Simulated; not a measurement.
Input file for Ga2(mu-H)2(F)4 (F₄Ga₂H₂), SMILES [F][GaH][F].[F][GaH][F] (of the two monomers; the molecule is their bridged dimer), neutral, multiplicity 1, CAM-B3LYP/def2-SVPD. The structure is a stationary point at TPSSh-D3(BJ)/def2-SVP. The isomer is the one that the SMILES or the coordinates give; other isomers of the formula were not compared.

Input:
```yaml
crystal:
  periodic: [false, false, false]
  atoms:
    - {symbol: Ga, position_ang: [-0.42237711, 1.42421344, 0.00000000]}
    - {symbol: Ga, position_ang: [0.42237711, -1.42421344, 0.00000000]}
    - {symbol: H, position_ang: [1.89418959, -1.86208479, 0.00000000]}
    - {symbol: F, position_ang: [1.02447106, 2.40507324, 0.00000000]}
    - {symbol: F, position_ang: [0.00000000, 0.00000000, 1.23393579]}
    - {symbol: H, position_ang: [-1.89418959, 1.86208479, 0.00000000]}
    - {symbol: F, position_ang: [0.00000000, 0.00000000, -1.23393579]}
    - {symbol: F, position_ang: [-1.02447106, -2.40507324, 0.00000000]}
basis:
  gaussian:
    orbitals: def2-SVPD
hamiltonian:
  xc: {name: CAM-B3LYP}
```

Output:

```
WARN dft: RAYON_NUM_THREADS=2 ignored (pool sized by the plan → 2); use --threads N
Functional definition: CAM-B3LYP
integrals: 0.21 GiB planned
1758 factors; their error is unknown
integrals: 0.24 GiB planned
564 factors; integrals over basis functions are off by at most 2.3e-5 eV
mean field: 2.17 GiB planned
mean field evaluation 1: about -115637.1651 eV, gradient 7.2e1 eV
mean field evaluation 2: about -115628.4397 eV, gradient 1.1e2 eV
mean field evaluation 4: about -115644.9014 eV, gradient 3.6e0 eV
mean field evaluation 8: about -115644.9225 eV, gradient 1.6e-1 eV
mean field evaluation 16: about -115645.2716 eV, gradient 6.1e-5 eV
mean field -115645.27155689 eV, -4249.8853425353 hartree, gradient 2.8e-5 eV, S^2 0.000000; 0 other end points of the search recorded, 0 dependent functions left out
reference -115645.27170260 eV, -4249.8853478901 hartree; 50, 50 occupied and 134, 134 virtual orbitals, 1758 factors
Total energy: -115645.27170260 eV, -4249.8853478901 hartree
```

The calculation finished and met its thresholds.

Cost: very roughly 15 core-seconds.
